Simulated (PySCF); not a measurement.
C$_{2}$H$_{10}$As$_{2}$BN (SMILES CN(C)B([AsH2])[AsH2]), singlet, geometry from GFN2-xTB.

Input for PySCF:
```python
from pyscf import gto, scf, mcscf
import numpy

mol = gto.Mole()
mol.atom = '''
    B    -0.212125    0.137891   -0.004657
    As    1.151655    0.167622   -1.523116
    H     2.311663   -0.129878   -0.601535
    H     1.454618    1.647164   -1.394970
    As    0.242687   -1.142847    1.535253
    H    -1.176870   -1.610834    1.806657
    H     0.068709   -0.095809    2.618007
    N    -1.364044    0.901884   -0.074459
    C    -1.720736    1.749790   -1.195141
    C    -2.384896    0.985306    0.950359
    H    -2.712281    1.478455   -1.570503
    H    -1.750035    2.800505   -0.887816
    H    -1.000426    1.643338   -2.007037
    H    -2.530625    2.026933    1.252510
    H    -3.339062    0.603920    0.572343
    H    -2.096249    0.405388    1.825001
'''
mol.basis = 'sto-3g'
mol.charge = 0
mol.spin = 0
mol.verbose = 3
mol.build()

mf = scf.RHF(mol)
mf.kernel()
mc = mcscf.CASSCF(mf, 4, 2)
mc.fix_spin_(ss=0.0)
mc = mc.state_average_([0.5, 0.5])
mc.kernel()
```

Task: What does this run give for the SCF-reference HOMO-LUMO gap, SCF-reference Mulliken (on the basis functions themselves) charges in atom order, total energy of the lowest state?

Result: 
The SCF-reference HOMO-LUMO gap comes out as 14.47 eV, the SCF-reference Mulliken (on the basis functions themselves) charges in atom order comes out as B1 0.13, As2 0.19, H3 -0.10, H4 -0.11, As5 0.19, H6 -0.11, H7 -0.11, N8 -0.34, C9 -0.08, C10 -0.08, H11 0.07, H12 0.07, H13 0.08, H14 0.07, H15 0.07, H16 0.08 and the total energy of the lowest state is -4577.3769 Eh.
